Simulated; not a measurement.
Polarisability of the hassium ion Hs2+, [Rn] 5f14 6d5 7s1, at imaginary frequency. Calculated with a radial shooting solver on a logarithmic mesh with Libxc functionals: scalar-relativistic Kohn-Sham, exchange-only LDA, spin-polarised, spherical densities, finite nucleus; open shells are filled with parallel spins first (spin-orbit coupling, left out, can overturn this in heavy ions); Fermi nuclear charge, rms radius 5.97 fm (estimated from 0.836 A^(1/3) + 0.57 fm). Response by self-consistent Sternheimer equations with the Hartree and adiabatic exchange-only LDA kernel, the relativistic mass of each level held fixed and spin-orbit coupling left out.

w (hartree),alpha1(iw) (bohr^3)
0.00266,18.42
0.0143,18.41
0.0360,18.32
0.0697,18.06
0.118,17.44
0.186,16.24
0.280,14.33
0.413,11.82
0.605,9.092
0.892,6.517
1.35,4.318
2.12,2.589
3.59,1.345
6.94,0.5440
17.5,0.1265

Static values: alpha1 = 18.42 bohr^3 (2.730 angstrom^3; uncoupled 32.02). C6 = 163.3, triple-dipole C9 = 2030 atomic units. One-pole (London) frequency 4 C6 / (3 alpha1^2) = 0.641 hartree, against 0.864 for minus the highest occupied eigenvalue.

The run behind this took 4.2 s of wall time on one thread (processor not recorded).
